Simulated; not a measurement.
Species: neutral moscovium. Configuration: [Rn] 5f14 6d10 7s1.5 7p3 7d0.5 (fractional occupations, a model configuration).

Calculated with a radial shooting solver on a logarithmic mesh with Libxc functionals: scalar-relativistic Kohn-Sham, r2SCAN, spin-polarised, spherical densities, finite nucleus; open shells are filled with parallel spins first (spin-orbit coupling, left out, can overturn this in heavy ions); meta-GGA in the generalised Kohn-Sham scheme; Fermi nuclear charge, rms radius 6.1 fm (estimated from 0.836 A^(1/3) + 0.57 fm).

Energy parts (hartree):
total: -50432.9179
kinetic: 68448.2573
electron-nucleus: -135903.8593
Hartree: 17740.2219
exchange-correlation: -717.5378

Orbitals (lengths in bohr, moments of r in powers of bohr; r(90%) holds 90 % of the orbital's charge):
| orbital | occ. | eigenvalue (hartree) | <r^2> | <r^4> | r(90%) | <r> |
|---|---|---|---|---|---|---|
| 1s up | 1 | -7609.310 | 0.0001275 | 5.219e-08 | 0.0179 | 0.009298 |
| 1s down | 1 | -7609.308 | 0.0001275 | 5.219e-08 | 0.0179 | 0.009298 |
| 2s up | 1 | -1572.446 | 0.001846 | 6.219e-06 | 0.0621 | 0.03909 |
| 2s down | 1 | -1572.446 | 0.001846 | 6.219e-06 | 0.0621 | 0.03909 |
| 2p up | 3 | -1156.996 | 0.001989 | 8.056e-06 | 0.0662 | 0.04012 |
| 2p down | 3 | -1156.995 | 0.001989 | 8.056e-06 | 0.0662 | 0.04012 |
| 3s up | 1 | -425.3107 | 0.01209 | 0.0002231 | 0.152 | 0.1025 |
| 3s down | 1 | -425.3098 | 0.01209 | 0.0002231 | 0.152 | 0.1025 |
| 3p up | 3 | -314.7182 | 0.01490 | 0.0003486 | 0.170 | 0.1131 |
| 3p down | 3 | -314.7174 | 0.01490 | 0.0003486 | 0.170 | 0.1131 |
| 3d up | 5 | -251.2404 | 0.01283 | 0.0002852 | 0.162 | 0.1048 |
| 3d down | 5 | -251.2397 | 0.01283 | 0.0002852 | 0.162 | 0.1048 |
| 4s up | 1 | -123.8037 | 0.05394 | 0.004143 | 0.312 | 0.2185 |
| 4s down | 1 | -123.8021 | 0.05394 | 0.004143 | 0.312 | 0.2185 |
| 4p up | 3 | -88.02020 | 0.06960 | 0.006991 | 0.356 | 0.2475 |
| 4p down | 3 | -88.01862 | 0.06959 | 0.006991 | 0.356 | 0.2475 |
| 4d up | 5 | -63.80446 | 0.07531 | 0.008557 | 0.376 | 0.2561 |
| 4d down | 5 | -63.80278 | 0.07531 | 0.008557 | 0.376 | 0.2560 |
| 4f up | 7 | -41.87201 | 0.06768 | 0.007661 | 0.368 | 0.2425 |
| 4f down | 7 | -41.87043 | 0.06768 | 0.007660 | 0.368 | 0.2425 |
| 5s up | 1 | -33.27678 | 0.2073 | 0.05938 | 0.605 | 0.4306 |
| 5s down | 1 | -33.27353 | 0.2073 | 0.05938 | 0.605 | 0.4306 |
| 5p up | 3 | -21.37422 | 0.2813 | 0.1108 | 0.707 | 0.5009 |
| 5p down | 3 | -21.37152 | 0.2813 | 0.1107 | 0.707 | 0.5009 |
| 5d up | 5 | -12.43985 | 0.3577 | 0.1861 | 0.808 | 0.5624 |
| 5d down | 5 | -12.43635 | 0.3576 | 0.1860 | 0.808 | 0.5623 |
| 5f up | 7 | -4.30017 | 0.4974 | 0.4027 | 0.980 | 0.6557 |
| 5f down | 7 | -4.29555 | 0.4973 | 0.4024 | 0.980 | 0.6556 |
| 6s up | 1 | -6.69433 | 0.8324 | 0.9657 | 1.21 | 0.8645 |
| 6s down | 1 | -6.68724 | 0.8332 | 0.9675 | 1.21 | 0.8650 |
| 6p up | 3 | -3.34999 | 1.304 | 2.446 | 1.53 | 1.080 |
| 6p down | 3 | -3.34669 | 1.300 | 2.415 | 1.53 | 1.079 |
| 6d up | 5 | -0.95016 | 2.493 | 10.15 | 2.19 | 1.475 |
| 6d down | 5 | -0.92759 | 2.372 | 8.883 | 2.12 | 1.444 |
| 7s up | 1 | -0.84174 | 4.788 | 34.20 | 2.98 | 2.065 |
| 7s down | 0.5 | -0.75425 | 4.454 | 29.28 | 2.86 | 1.993 |
| 7p up | 3 | -0.28215 | 10.28 | 165.4 | 4.42 | 3.013 |
| 7p down | 0 | -0.16090 | 11.29 | 212.9 | 4.70 | 3.134 |
| 7d up | 0.5 | -0.01550 | 209.3 | 71800 | 20.6 | 13.40 |

The highest occupied level is 7d up at -0.422 eV. The configuration is held as typed, so some empty levels lie below it. The electron density at the nucleus is 5.382e+07 e/bohr^3 (large components only). Summed over all electrons, <r^2> = 191.4 bohr^2, which gives a Langevin (diamagnetic) susceptibility term of -152 x 10^-6 cm^3/mol. Spin moment in Bohr magnetons: 4. The spin density at the nucleus is 1520 e/bohr^3 (1s -1, 2s 9, 3s 5, 4s 2, 5s 7, 6s 23, 7s 1474).

Cost: the run behind this needed 0.51 s of wall time on one thread (processor not recorded).
